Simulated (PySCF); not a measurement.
PySCF input for CH11NOSi3, SMILES N([SiH2][SiH2]OC)[SiH3], CAM-B3LYP/def2-TZVP. Coordinates come from a PBE0-D3(BJ)/def2-SVP optimisation. The structure was generated by enumeration, and PubChem lists no compound with its InChIKey, so it may never have been made. The values are those of a single conformer.

```python
import numpy as np
from pyscf import gto, scf, dft, lo
from pyscf.data import radii

mol = gto.M(
    atom='''
    C    -4.05422342   -0.20139638   -0.28065808
    O    -2.70211641   -0.26228970   -0.63924658
    Si   -1.45626533    0.20802207    0.36853327
    Si    0.56553354   -0.16158990   -0.75283992
    N     1.83767590    0.56766158    0.20066654
    Si    3.38550172   -0.09050048    0.65225940
    H    -4.27517903   -0.81643549    0.61186117
    H    -4.66082490   -0.58465330   -1.11538654
    H    -4.38078354    0.83420437   -0.06955125
    H    -1.50724444   -0.55618947    1.66029769
    H    -1.59223357    1.66159718    0.73234832
    H     0.47891180    0.38689006   -2.14605595
    H     0.87074182   -1.62063182   -0.84951770
    H     1.69453569    1.54681138    0.43714445
    H     4.52103380    0.43188125   -0.17436423
    H     3.69095185    0.23649868    2.07965457
    H     3.31185231   -1.56995162    0.47548646
    ''',
    basis='def2-TZVP',
    charge=0,
    spin=0,
    max_memory=1600,
    verbose=4,
)
mf = dft.RKS(mol, xc='cam-b3lyp').density_fit(auxbasis='def2-universal-jkfit')
mf.grids.level = 3
mf.conv_tol = 1e-10
mf.max_cycle = 100
mf.kernel()
mf.analyze()

# [left out here: the lines that compute and print the populations, bond orders and multipoles]
```

Program output:

```
PySCF version 2.14.0

[INPUT] verbose = 4
[INPUT] num. atoms = 17
[INPUT] num. electrons = 74
[INPUT] charge = 0
[INPUT] spin (= nelec alpha-beta = 2S) = 0
[INPUT] symmetry False subgroup None
[INPUT] Mole.unit = angstrom
[INPUT] Symbol           X                Y                Z      unit          X                Y                Z       unit  Magmom
[INPUT]  1 C     -4.054223420000  -0.201396380000  -0.280658080000 AA   -7.661371911598  -0.380584000679  -0.530366905846 Bohr   0.0
[INPUT]  2 O     -2.702116410000  -0.262289700000  -0.639246580000 AA   -5.106259971593  -0.495655698294  -1.208000962265 Bohr   0.0
[INPUT]  3 Si    -1.456265330000   0.208022070000   0.368533270000 AA   -2.751942638399   0.393104740165   0.696426948090 Bohr   0.0
[INPUT]  4 Si     0.565533540000  -0.161589900000  -0.752839920000 AA    1.068703504856  -0.305360655496  -1.422661264439 Bohr   0.0
[INPUT]  5 N      1.837675900000   0.567661580000   0.200666540000 AA    3.472704156714   1.072724917638   0.379204802964 Bohr   0.0
[INPUT]  6 Si     3.385501720000  -0.090500480000   0.652259400000 AA    6.397671045044  -0.171021121342   1.232591628173 Bohr   0.0
[INPUT]  7 H     -4.275179030000  -0.816435490000   0.611861170000 AA   -8.078917500184  -1.542839474475   1.156250037556 Bohr   0.0
[INPUT]  8 H     -4.660824900000  -0.584653300000  -1.115386540000 AA   -8.807682575553  -1.104834614823  -2.107775083626 Bohr   0.0
[INPUT]  9 H     -4.380783540000   0.834204370000  -0.069551250000 AA   -8.278481101603   1.576417791215  -0.131432814121 Bohr   0.0
[INPUT] 10 H     -1.507244440000  -0.556189470000   1.660297690000 AA   -2.848279194373  -1.051045771667   3.137507919348 Bohr   0.0
[INPUT] 11 H     -1.592233570000   1.661597180000   0.732348320000 AA   -3.008885373638   3.139963599550   1.383937752585 Bohr   0.0
[INPUT] 12 H      0.478911800000   0.386890060000  -2.146055950000 AA    0.905012139822   0.731116253717  -4.055457993493 Bohr   0.0
[...]
pop of  0 C 4f+3          0.00054
pop of  1 O 1s            1.99995
pop of  1 O 2s            1.60408
pop of  1 O 3s            0.00324
pop of  1 O 4s            0.00086
pop of  1 O 5s            0.00008
pop of  1 O 2px           1.34844
pop of  1 O 2py           1.85133
pop of  1 O 2pz           1.78278
pop of  1 O 3px           0.00285
pop of  1 O 3py           0.00729
pop of  1 O 3pz           0.00595
pop of  1 O 4px           0.00055
pop of  1 O 4py           0.00045
pop of  1 O 4pz           0.00093
pop of  1 O 3dxy          0.00055
pop of  1 O 3dyz          0.00224
pop of  1 O 3dz^2         0.00208
pop of  1 O 3dxz          0.00303
pop of  1 O 3dx2-y2       0.00161
pop of  1 O 4dxy          0.00016
pop of  1 O 4dyz          0.00026
pop of  1 O 4dz^2         0.00020
pop of  1 O 4dxz          0.00033
pop of  1 O 4dx2-y2       0.00014
pop of  1 O 4f-3          0.00023
pop of  1 O 4f-2          0.00006
pop of  1 O 4f-1          0.00002
pop of  1 O 4f+0          0.00008
pop of  1 O 4f+1          0.00013
pop of  1 O 4f+2          0.00026
pop of  1 O 4f+3          0.00029
pop of  2 Si 1s           1.99999
pop of  2 Si 2s           1.99964
pop of  2 Si 3s           1.05168
pop of  2 Si 4s           0.00441
pop of  2 Si 5s           0.00031
pop of  2 Si 2px          1.99984
pop of  2 Si 2py          1.99984
pop of  2 Si 2pz          1.99984
pop of  2 Si 3px          0.66441
pop of  2 Si 3py          0.81654
pop of  2 Si 3pz          0.74004
pop of  2 Si 4px          0.00822
pop of  2 Si 4py          0.00860
pop of  2 Si 4pz          0.00954
pop of  2 Si 5px          0.00116
pop of  2 Si 5py          0.00080
pop of  2 Si 5pz          0.00114
pop of  2 Si 6px          0.00011
pop of  2 Si 6py          0.00008
pop of  2 Si 6pz          0.00010
pop of  2 Si 3dxy         0.00730
pop of  2 Si 3dyz         0.00924
pop of  2 Si 3dz^2        0.00922
pop of  2 Si 3dxz         0.01298
pop of  2 Si 3dx2-y2      0.01223
pop of  2 Si 4dxy         0.00101
pop of  2 Si 4dyz         0.00186
pop of  2 Si 4dz^2        0.00190
pop of  2 Si 4dxz         0.00175
pop of  2 Si 4dx2-y2      0.00294
pop of  2 Si 4f-3         0.00082
pop of  2 Si 4f-2         0.00018
pop of  2 Si 4f-1         0.00059
pop of  2 Si 4f+0         0.00061
pop of  2 Si 4f+1         0.00042
pop of  2 Si 4f+2         0.00168
pop of  2 Si 4f+3         0.00046
pop of  3 Si 1s           1.99999
pop of  3 Si 2s           1.99964
pop of  3 Si 3s           1.05667
pop of  3 Si 4s           0.00284
pop of  3 Si 5s           0.00028
pop of  3 Si 2px          1.99984
pop of  3 Si 2py          1.99984
pop of  3 Si 2pz          1.99984
pop of  3 Si 3px          0.73044
pop of  3 Si 3py          0.79130
pop of  3 Si 3pz          0.79927
pop of  3 Si 4px          0.00924
pop of  3 Si 4py          0.00760
pop of  3 Si 4pz          0.00851
pop of  3 Si 5px          0.00091
pop of  3 Si 5py          0.00070
pop of  3 Si 5pz          0.00079
pop of  3 Si 6px          0.00009
pop of  3 Si 6py          0.00009
pop of  3 Si 6pz          0.00009
pop of  3 Si 3dxy         0.00497
pop of  3 Si 3dyz         0.00576
pop of  3 Si 3dz^2        0.01547
pop of  3 Si 3dxz         0.01217
pop of  3 Si 3dx2-y2      0.01011
pop of  3 Si 4dxy         0.00120
pop of  3 Si 4dyz         0.00103
pop of  3 Si 4dz^2        0.00221
pop of  3 Si 4dxz         0.00100
pop of  3 Si 4dx2-y2      0.00245
pop of  3 Si 4f-3         0.00064
pop of  3 Si 4f-2         0.00016
pop of  3 Si 4f-1         0.00057
pop of  3 Si 4f+0         0.00104
pop of  3 Si 4f+1         0.00048
pop of  3 Si 4f+2         0.00080
pop of  3 Si 4f+3         0.00039
pop of  4 N 1s            1.99992
pop of  4 N 2s            1.34159
pop of  4 N 3s            0.00104
pop of  4 N 4s            0.00202
pop of  4 N 5s            0.00017
pop of  4 N 2px           1.45426
pop of  4 N 2py           1.32406
pop of  4 N 2pz           1.64919
pop of  4 N 3px           0.00564
pop of  4 N 3py           0.00282
pop of  4 N 3pz           0.01728
pop of  4 N 4px           0.00159
pop of  4 N 4py           0.00060
pop of  4 N 4pz           0.00091
pop of  4 N 3dxy          0.00049
pop of  4 N 3dyz          0.00058
pop of  4 N 3dz^2         0.00108
pop of  4 N 3dxz          0.00136
pop of  4 N 3dx2-y2       0.00072
pop of  4 N 4dxy          0.00018
pop of  4 N 4dyz          0.00016
pop of  4 N 4dz^2         0.00014
pop of  4 N 4dxz          0.00029
pop of  4 N 4dx2-y2       0.00019
pop of  4 N 4f-3          0.00046
pop of  4 N 4f-2          0.00034
pop of  4 N 4f-1          0.00023
pop of  4 N 4f+0          0.00036
pop of  4 N 4f+1          0.00037
pop of  4 N 4f+2          0.00030
pop of  4 N 4f+3          0.00009
pop of  5 Si 1s           1.99999
pop of  5 Si 2s           1.99963
pop of  5 Si 3s           1.03600
pop of  5 Si 4s           0.00339
pop of  5 Si 5s           0.00025
pop of  5 Si 2px          1.99984
pop of  5 Si 2py          1.99984
pop of  5 Si 2pz          1.99984
pop of  5 Si 3px          0.63672
pop of  5 Si 3py          0.78152
pop of  5 Si 3pz          0.81906
pop of  5 Si 4px          0.00914
pop of  5 Si 4py          0.00894
pop of  5 Si 4pz          0.00932
pop of  5 Si 5px          0.00134
pop of  5 Si 5py          0.00077
pop of  5 Si 5pz          0.00088
pop of  5 Si 6px          0.00015
pop of  5 Si 6py          0.00009
pop of  5 Si 6pz          0.00008
pop of  5 Si 3dxy         0.00488
pop of  5 Si 3dyz         0.00532
pop of  5 Si 3dz^2        0.01068
pop of  5 Si 3dxz         0.01275
pop of  5 Si 3dx2-y2      0.01213
pop of  5 Si 4dxy         0.00112
pop of  5 Si 4dyz         0.00053
pop of  5 Si 4dz^2        0.00192
pop of  5 Si 4dxz         0.00151
pop of  5 Si 4dx2-y2      0.00228
pop of  5 Si 4f-3         0.00076
pop of  5 Si 4f-2         0.00010
pop of  5 Si 4f-1         0.00022
pop of  5 Si 4f+0         0.00070
pop of  5 Si 4f+1         0.00049
pop of  5 Si 4f+2         0.00035
pop of  5 Si 4f+3         0.00017
pop of  6 H 1s            0.89453
pop of  6 H 2s            0.00388
pop of  6 H 3s            0.00246
pop of  6 H 2px           0.00017
pop of  6 H 2py           0.00040
pop of  6 H 2pz           0.00061
pop of  7 H 1s            0.87222
pop of  7 H 2s            0.00451
pop of  7 H 3s            0.00255
pop of  7 H 2px           0.00027
pop of  7 H 2py           0.00017
pop of  7 H 2pz           0.00057
pop of  8 H 1s            0.89475
pop of  8 H 2s            0.00388
pop of  8 H 3s            0.00245
pop of  8 H 2px           0.00020
pop of  8 H 2py           0.00088
pop of  8 H 2pz           0.00009
pop of  9 H 1s            1.11292
pop of  9 H 2s            0.00298
pop of  9 H 3s            0.00115
pop of  9 H 2px           0.00018
pop of  9 H 2py           0.00126
pop of  9 H 2pz           0.00297
pop of  10 H 1s           1.12017
pop of  10 H 2s           0.00279
pop of  10 H 3s           0.00125
pop of  10 H 2px          0.00024
pop of  10 H 2py          0.00387
pop of  10 H 2pz          0.00025
pop of  11 H 1s           1.10852
pop of  11 H 2s           0.00311
pop of  11 H 3s           0.00139
pop of  11 H 2px          0.00008
pop of  11 H 2py          0.00079
pop of  11 H 2pz          0.00365
pop of  12 H 1s           1.08983
pop of  12 H 2s           0.00250
pop of  12 H 3s           0.00050
pop of  12 H 2px          0.00025
pop of  12 H 2py          0.00363
pop of  12 H 2pz          0.00008
pop of  13 H 1s           0.75470
pop of  13 H 2s           0.00445
pop of  13 H 3s           0.00348
pop of  13 H 2px          0.00048
pop of  13 H 2py          0.00073
pop of  13 H 2pz          0.00114
pop of  14 H 1s           1.11902
pop of  14 H 2s           0.00267
pop of  14 H 3s           0.00151
pop of  14 H 2px          0.00253
pop of  14 H 2py          0.00077
pop of  14 H 2pz          0.00158
pop of  15 H 1s           1.10937
pop of  15 H 2s           0.00244
pop of  15 H 3s           0.00101
pop of  15 H 2px          0.00021
pop of  15 H 2py          0.00035
pop of  15 H 2pz          0.00400
pop of  16 H 1s           1.09875
pop of  16 H 2s           0.00233
pop of  16 H 3s           0.00056
pop of  16 H 2px          0.00008
pop of  16 H 2py          0.00415
pop of  16 H 2pz          0.00014
 [note: PySCF takes these on meta-Lowdin orbitals]
 ** Mulliken atomic charges  **
charge of    0C =     -0.10313
charge of    1O =     -0.62044
charge of    2Si =      0.62853
charge of    3Si =      0.53159
charge of    4N =     -0.80841
charge of    5Si =      0.63728
charge of    6H =      0.09795
charge of    7H =      0.11971
charge of    8H =      0.09774
charge of    9H =     -0.12146
charge of   10H =     -0.12857
charge of   11H =     -0.11755
charge of   12H =     -0.09679
charge of   13H =      0.23502
charge of   14H =     -0.12808
charge of   15H =     -0.11738
charge of   16H =     -0.10600
Dipole moment(X, Y, Z, Debye): -0.81145,  0.95031,  0.62939
Mulliken charges [-0.1949 -0.3731  0.3202  0.2761 -0.5329  0.3104  0.1143  0.1252  0.1138
 -0.0606 -0.0713 -0.0497 -0.037   0.2187 -0.0598 -0.0556 -0.0438] spin [0. 0. 0. 0. 0. 0. 0. 0. 0. 0. 0. 0. 0. 0. 0. 0. 0.]
lowdin charges [-0.3783  0.0342  0.0928  0.1171 -0.2408  0.1788  0.104   0.1105  0.1038
 -0.0424 -0.0462 -0.0404 -0.0276  0.1774 -0.0536 -0.0501 -0.0389] spin [0. 0. 0. 0. 0. 0. 0. 0. 0. 0. 0. 0. 0. 0. 0. 0. 0.]
meta_lowdin charges [-0.1031 -0.6204  0.6285  0.5316 -0.8084  0.6373  0.098   0.1197  0.0977
 -0.1215 -0.1286 -0.1176 -0.0968  0.235  -0.1281 -0.1174 -0.106 ] spin [0. 0. 0. 0. 0. 0. 0. 0. 0. 0. 0. 0. 0. 0. 0. 0. 0.]
IAO charges [-0.1825 -0.6529  0.7259  0.6517 -0.9568  0.7957  0.1237  0.1492  0.1235
 -0.155  -0.1624 -0.1495 -0.125   0.2659 -0.1636 -0.1504 -0.1376] spin [0. 0. 0. 0. 0. 0. 0. 0. 0. 0. 0. 0. 0. 0. 0. 0. 0.]
bond order C1-O2: Mayer 0.953, Wiberg (Lowdin) 1.549
bond order C1-Si3: Mayer 0.028, Wiberg (Lowdin) 0.206
bond order O2-Si3: Mayer 1.120, Wiberg (Lowdin) 1.538
bond order Si3-Si4: Mayer 0.945, Wiberg (Lowdin) 1.077
bond order Si4-N5: Mayer 1.051, Wiberg (Lowdin) 1.399
bond order Si4-Si6: Mayer 0.048, Wiberg (Lowdin) 0.209
bond order N5-Si6: Mayer 1.088, Wiberg (Lowdin) 1.433
bond order C1-H7: Mayer 0.974, Wiberg (Lowdin) 0.938
bond order C1-H8: Mayer 0.972, Wiberg (Lowdin) 0.939
bond order C1-H9: Mayer 0.974, Wiberg (Lowdin) 0.938
bond order Si3-H10: Mayer 0.933, Wiberg (Lowdin) 0.932
bond order Si3-H11: Mayer 0.927, Wiberg (Lowdin) 0.932
bond order Si4-H12: Mayer 0.937, Wiberg (Lowdin) 0.933
bond order Si4-H13: Mayer 0.953, Wiberg (Lowdin) 0.922
bond order N5-H14: Mayer 0.902, Wiberg (Lowdin) 0.885
bond order Si6-H15: Mayer 0.949, Wiberg (Lowdin) 0.966
bond order Si6-H16: Mayer 0.955, Wiberg (Lowdin) 0.963
bond order Si6-H17: Mayer 0.963, Wiberg (Lowdin) 0.954
dipole / D [-0.8114  0.9503  0.6294] traceless quadrupole (Buckingham) / D A [[ 4.7088  1.84   -0.8603]
 [ 1.84    0.9846  0.6099]
 [-0.8603  0.6099 -5.6934]]
ESP charges [-0.261  -0.2477  0.2491  0.247  -0.5525  0.3284  0.1238  0.1257  0.1219
 -0.0645 -0.0745 -0.0705 -0.0381  0.3303 -0.0797 -0.0873 -0.0503]
```

Self-consistency was reached.
